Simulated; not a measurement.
`C#C[O][In]([CH3])[F]` + H₂Te → `[CH3][In]([F])[TeH]` + `C#CO` at 298.15 K and 1 bar (ligand exchange at the In–O bond).

Computed with an electronic-structure code on PBE0-D4/def2-TZVP structures; ΔE is electronic, products minus reactants. CBS: MP2 limit from def2 TZ/QZ plus the TZ coupled-cluster correction, frozen cores. This one scheme is used for every species. def2 core potentials past Kr. For In, Te outer-core shells are correlated without core-valence functions, which leaves a few kJ/mol of doubt a bond. One conformer a species, not always the lowest.

```tsv
species	CCSD(T)/CBS energy (Eh)	H − E (kJ/mol)	S (J/(mol·K))
`C#C[O][In]([CH3])[F]`	-481.31003	183.2	415.2
H₂Te	-268.91024	41.3	228.4
`[CH3][In]([F])[TeH]`	-597.86453	139.3	398.2
`C#CO`	-152.38380	96.3	247.0
```

H − E and S are ideal-gas, rigid-rotor, harmonic terms from PBE0-D4/def2-TZVP, for one conformer and one mirror image of each species. 1 Eh = 2625.50 kJ/mol, R = 8.31446 J/(mol·K).

By hand: ΔE, ΔH, ΔS and ΔG.

ΔE = (-597.86453) + (-152.38380) − (-481.31003) − (-268.91024) = -0.02806 Eh = -73.7 kJ/mol. Δ(H − E) = 139.3 + 96.3 − 183.2 − 41.3 = 11.1, so ΔH = -62.6 kJ/mol. ΔS = 398.2 + 247.0 − 415.2 − 228.4 = 1.6 J/(mol·K). ΔG = -62.6 − 298.15 × (1.6)/1000 = -63.1 kJ/mol.

By hand: the equilibrium constant, and the temperature at which ΔG would vanish if ΔH and ΔS stayed fixed.

log₁₀ K = −ΔG/(RT ln 10) = 11.1. ΔH and −TΔS have one sign here, so there is no such temperature. One of them is within its doubt of zero, so this could turn.

The number of gas molecules stays the same, so ΔS is small and ΔH decides. A doubt of 5 kJ/mol in ΔE shifts log₁₀ K by 0.9 here. Other conformers and mirror images would add mixing entropy, several J/(mol·K) or more a flexible species. Modes under 60 cm⁻¹, often nearly free rotors, make the harmonic entropy too high. These are equilibria of isolated gas molecules and say nothing of rates. Largest T1 diagnostic: 0.016 (customary marks: 0.02 for closed shells, 0.045 for open ones).

Wall-clock times of runs on species here (3 to 10 atoms): PBE0-D4/def2-TZVP relaxation (4 runs), 1.4 s to 2.5 min each; PBE0-D4/def2-TZVP vibrational analysis (4 runs), 1.5 s to 3.6 min each. They ran on 2 to 4 threads of Arm Neoverse V1 or Arm Neoverse V2 (where recorded). Some hosts were shared, and the program was a development build.
